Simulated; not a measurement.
Reactions of C4H7NO (`CNC=CC=O`).

Program: an electronic-structure code. Geometries: PBE0-D4/def2-TZVP. ΔE: electronic, gas phase. CBS: MP2 limit from def2 TZ/QZ plus the TZ coupled-cluster correction, frozen cores. This one scheme is used for every species, atoms too. Double bonds are as drawn, so ΔE can hold a change between cis and trans. Functionals use def2-TZVPP. Open shells (•) are unrestricted, without spin–orbit coupling. Spin–orbit coupling would lower the free atoms: a little for C, O. Bonds to Ge, Se are less sure, by a few kJ/mol each and by 10 to 20 or more in all where they break to atoms, as the def2 sets lack core-valence functions. Scalar relativity is left out up to krypton. Each species was taken in one conformer, which may not be the lowest.

| reaction | ωB97X-V (kJ/mol) | CCSD(T)/CBS(def2) (kJ/mol) |
| --- | --- | --- |
| `CN/C=C/C=O` → `CC1C=NCO1` | -13 | -10 |
| `CN/C=C/C=O` → 4 C• + 7 H• + N• + O• | 5423 | 5398 |
| `CN/C=C/C=O` + `NC[SeH]` → `C[Se]CN` + `N/C=C/C=O` | -37 | -41 |
| `CN/C=C/C=O` + `[OH][Ge]([OH])([Cl])[Cl]` → `C[O][Ge]([OH])([Cl])[Cl]` + `N/C=C/C=O` | 23 | 26 |
| `CN/C=C/C=O` → `CCOCC#N` | 17 | 8 |
| `CN/C=C/C=O` → `C=C(C=N)OC` | 82 | 70 |

Largest T1 diagnostic: 0.016, for `N/C=C/C=O`.

Wall times of runs on species here: PBE0-D4/def2-TZVP vibrational analysis (6 runs), 1.9 to 3.8 min each. They ran on 2 to 4 threads of Arm Neoverse V1 or Arm Neoverse V2 (where recorded). Some shared hosts; development build.
